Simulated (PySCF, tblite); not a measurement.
Isomers of C7H10FNSi, one GFN2-xTB conformer each. Single-point energies are computed at PBE0/pcSseg-1 (PySCF, gas phase, no added dispersion term), electronic only.

Question: Rank them by PBE0/pcSseg-1 energy, lowest first (kcal/mol).
A. `[CH:1]#[C:2][CH2:3][C@@:4]([F:5])([CH2:6][C:7]#[N:8])[SiH2:9][CH3:10]` with C2–C3–C4–F5 -62°, C3–C4–C6–C7 68°, C3–C4–Si9–C10 -173°
B. `[CH3:1]/[CH:2]=[C:3]1\[SiH2:4][C@@H:5]([CH2:6][C:7]#[N:8])[C@@H:9]1[F:10]` with Si4–C5–C6–C7 -67°, C2–C3–Si4–C5 -163°, C3–Si4–C5–C6 -129°, Si4–C5–C9–F10 132°, C2–C3–C9–C5 162°
C. `[CH3:1][C@@H:2]1[CH2:3][C@H:4]([C:5]#[N:6])/[C:7](=[CH:8]/[F:9])[SiH2:10]1` with C1–C2–C3–C4 -167°, C2–C3–C4–C5 169°, C3–C4–C7–C8 152°, C4–C7–Si10–C2 2°
D. `[CH3:1][CH:2]([CH3:3])[C@:4]1([F:5])[SiH2:6][CH:7]=[C:8]1[C:9]#[N:10]` with C1–C2–C4–F5 67°
E. `[N:1]#[C:2][C@@H:3]1[CH2:4][CH2:5][SiH2:6][CH2:7]/[C:8]1=[CH:9]/[F:10]` with C2–C3–C4–C5 -57°, C3–C4–C5–Si6 -57°, C4–C5–Si6–C7 45°, C5–Si6–C7–C8 -45°
F. `[C@@H]1([C@@](C1)([SiH3])C#C/C=N\C)F`

Answer: E (0.0), C (5.9), B (20.1), D (22.6), A (40.0), F (67.0).

As drawn, the lowest has a C≡N group and a C=C bond outside aromatic rings, which the highest lacks; the highest has a three-membered ring, a C≡C bond and a C=N bond, which the lowest lacks. Neighbours under 2.5 kcal/mol apart (C/C=C1\[SiH2][C@@H](CC#N)[C@@H]1F and CC(C)[C@]1(F)[SiH2]C=C1C#N) can change places with a better method, another conformer or zero-point energy. GFN2-xTB itself gives, in the same order: 0.0, 3.5, 16.1, 21.0, 38.0, 33.8. Both levels put the same isomer lowest; measured from each level's own lowest isomer, the values differ by up to 33.2 kcal/mol (C/N=C\C#C[C@@]1([SiH3])C[C@H]1F: 33.8 against 67.0).

Question: Which frontier levels, dipoles and rotational constants go with these structures?

Answer: 
```json
{"SMILES": "N#C[C@@H]1CC[SiH2]C/C1=C/F", "HOMO (eV, PBE0/pcSseg-1)": "-7.23", "LUMO (eV)": "-0.25", "dipole (D)": "3.47", "A, B, C (MHz)": "1349, 1001, 774.7"}
{"SMILES": "C[C@@H]1C[C@H](C#N)/C(=C/F)[SiH2]1", "HOMO (eV, PBE0/pcSseg-1)": "-7.79", "LUMO (eV)": "-0.69", "dipole (D)": "3.87", "A, B, C (MHz)": "1345, 977.4, 596.4"}
{"SMILES": "C/C=C1\\[SiH2][C@@H](CC#N)[C@@H]1F", "HOMO (eV, PBE0/pcSseg-1)": "-7.73", "LUMO (eV)": "-0.94", "dipole (D)": "4.22", "A, B, C (MHz)": "2151, 644.7, 519.7"}
{"SMILES": "CC(C)[C@]1(F)[SiH2]C=C1C#N", "HOMO (eV, PBE0/pcSseg-1)": "-8.30", "LUMO (eV)": "-2.01", "dipole (D)": "4.61", "A, B, C (MHz)": "1386, 1049, 836.2"}
{"SMILES": "C#CC[C@@](F)(CC#N)[SiH2]C", "HOMO (eV, PBE0/pcSseg-1)": "-8.14", "LUMO (eV)": "0.34", "dipole (D)": "2.16", "A, B, C (MHz)": "1507, 871.9, 672.2"}
{"SMILES": "C/N=C\\C#C[C@@]1([SiH3])C[C@H]1F", "HOMO (eV, PBE0/pcSseg-1)": "-7.19", "LUMO (eV)": "-1.04", "dipole (D)": "3.80", "A, B, C (MHz)": "1626, 617.3, 482.6"}
```

Question: What happens when harmonic zero-point energies from GFN2-xTB frequencies are added?

Answer: 
```
                            SMILES  ZPE (kcal/mol)  electronic (kcal/mol)  with ZPE (kcal/mol)
        N#C[C@@H]1CC[SiH2]C/C1=C/F            94.1                    0.0                  0.0
C[C@@H]1C[C@H](C#N)/C(=C/F)[SiH2]1            93.9                    5.9                  5.6
 C/C=C1\[SiH2][C@@H](CC#N)[C@@H]1F            92.7                   20.1                 18.7
        CC(C)[C@]1(F)[SiH2]C=C1C#N            92.9                   22.6                 21.3
         C#CC[C@@](F)(CC#N)[SiH2]C            90.5                   40.0                 36.4
   C/N=C\C#C[C@@]1([SiH3])C[C@H]1F            89.9                   67.0                 62.7
```

The zero-point energies span 4.2 kcal/mol. The order is unchanged.

Wall time of the runs with 20 atoms in the input: PBE0/pcSseg-1 NMR shielding in PySCF (6 runs), 52 s to 2.1 min each. They ran on one thread of various Arm Neoverse processors. The hosts were shared, so the times are rough.
